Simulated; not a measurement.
Results of a calculation; reference values are marked as such.
Br3+, configuration [Ar] 3d10 4s2 4p1.5 4d0.5 (fractional occupations, a model configuration).

Level of theory: scalar-relativistic Kohn-Sham, PW91, spin-unpolarised, spherical densities, point nucleus (a radial shooting solver on a logarithmic mesh with Libxc functionals).

Energy parts (eV):
| part | energy |
|---|---|
| total | -70859.774 |
| kinetic | 72395.806 |
| electron-nucleus | -169591.689 |
| Hartree | 28824.101 |
| exchange-correlation | -2487.992 |

Orbitals (lengths in bohr, moments of r in powers of bohr; r(max) is where P^2 peaks):
| orbital | occ. | eigenvalue (eV) | r(max) |
|---|---|---|---|
| 1s | 2 | -13361.89 | 0.02791 |
| 2s | 2 | -1774.123 | 0.1592 |
| 2p | 6 | -1569.900 | 0.1274 |
| 3s | 2 | -278.3242 | 0.4839 |
| 3p | 6 | -213.7901 | 0.4809 |
| 3d | 10 | -106.9327 | 0.4304 |
| 4s | 2 | -55.4703 | 1.364 |
| 4p | 1.5 | -41.0011 | 1.529 |
| 4d | 0.5 | -21.7149 | 2.085 |
| 5s | 0 | -20.1059 | 3.327 |
| 5p | 0 | -16.1354 | 3.863 |

The highest occupied level is 4d at -21.715 eV. The density falls to 0.001 e/bohr^3 at r = 3.49 bohr. Summed over all electrons, <r^2> = 21.57 bohr^2, which gives a Langevin (diamagnetic) susceptibility term of -17.1 x 10^-6 cm^3/mol.

The calculation behind this took 0.15 s of wall time on one thread (processor not recorded).
